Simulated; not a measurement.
Consider the redistribution: `[CH3][GeH2][CH]=N` + `N#[C][GeH2][SH]` → `[CH3][GeH2][C]#N` + `N=[CH][GeH2][SH]`.

Computed with an electronic-structure code on PBE0-D4/def2-TZVP structures; ΔE is electronic, products minus reactants. CCSD(T)/CBS adds triple-zeta CCSD(T) − MP2 to the extrapolated MP2 energy (def2 sets, frozen cores). For Ge outer-core shells are correlated without core-valence functions, which leaves a few kJ/mol of doubt a bond. Scalar relativity is left out up to krypton. Each species was taken in one conformer, which may not be the lowest.

```tsv
species	CCSD(T)/CBS(def2) energy (Eh)
`[CH3][GeH2][CH]=N`	-2211.10188
`N#[C][GeH2][SH]`	-2568.44773
`[CH3][GeH2][C]#N`	-2209.91781
`N=[CH][GeH2][SH]`	-2569.63631
```

Work out ΔE.

ΔE = (-2209.91781) + (-2569.63631) − (-2211.10188) − (-2568.44773) = -0.00451 Eh = -2.8 kcal/mol.

Largest T1 diagnostic among the species: 0.012.

In def2-TZVPP, CCSD(T) changes the Hartree–Fock value by +1.5 kcal/mol (the triples alone add +0.2 kcal/mol) and MP2 changes it by +1.4 kcal/mol.

Wall times of runs on species here: PBE0-D4/def2-TZVP vibrational analysis (2 runs), 61 s to 4.5 min each. They ran on 2 threads of Intel Xeon 6975P-C (where recorded). Some shared hosts; development build.
